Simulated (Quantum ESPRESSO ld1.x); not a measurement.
Cs II, configuration [Kr] 4d10 5s1.5 5p6 4f0.5 (fractional occupations, a model configuration).

All-electron calculation, scalar-relativistic Kohn-Sham, LDA (Slater exchange, Perdew-Zunger correlation), spin-unpolarised, spherical densities, point nucleus. Program: ld1.x of Quantum ESPRESSO 7.5.

Energy parts (eV):
part                     energy
total                 -211707.1
kinetic                223008.3
electron-nucleus      -511989.3
Hartree                 82323.5
exchange-correlation    -5049.5

Orbitals (lengths in bohr, moments of r in powers of bohr; <r^-3> diverges for s and p1/2; r(max) is where P^2 peaks; r(90%) holds 90 % of the orbital's charge):
| orbital | occ. | eigenvalue (eV) | <r^4> | <r^-3> | r(90%) | r(max) |
|---|---|---|---|---|---|---|
| 1s | 2 | -35771.3 | 2.252e-06 | - | 0.0470 | 0.017 |
| 2s | 2 | -5620.26 | 0.0003787 | - | 0.173 | 0.095 |
| 2p | 6 | -5045.31 | 0.0002747 | 6581 | 0.160 | 0.076 |
| 3s | 2 | -1175.52 | 0.01593 | - | 0.440 | 0.274 |
| 3p | 6 | -990.484 | 0.01666 | 1281 | 0.446 | 0.267 |
| 3d | 10 | -718.133 | 0.01421 | 176.5 | 0.429 | 0.221 |
| 4s | 2 | -229.229 | 0.4356 | - | 1.00 | 0.644 |
| 4p | 6 | -169.980 | 0.5860 | 264.3 | 1.08 | 0.671 |
| 4d | 10 | -83.7113 | 1.107 | 28.66 | 1.27 | 0.721 |
| 4f | 0.5 | -2.0371 | 12960 | 0.1474 | 13.5 | 8.40 |
| 5s | 1.5 | -35.6900 | 16.33 | - | 2.48 | 1.53 |
| 5p | 6 | -22.0190 | 33.52 | 33.89 | 2.97 | 1.75 |
| 5d | 0 | -6.6235 | 314.7 | 1.563 | 5.19 | 2.61 |
| 5f | 0 | -1.2261 | 64310 | 0.3648 | 20.3 | 1.01 |
| 6s | 0 | -7.3156 | 794.9 | - | 6.57 | 3.96 |
| 6p | 0 | -4.8998 | 2328 | 3.683 | 8.64 | 5.16 |

The highest occupied level is 4f at -2.037 eV. The configuration is held as typed, so some empty levels lie below it. Summed over all electrons, <r^2> = 90.73 bohr^2, which gives a Langevin (diamagnetic) susceptibility term of -71.9 x 10^-6 cm^3/mol.

Run time: the run behind this took 1.5 s of wall time on one thread (processor not recorded).
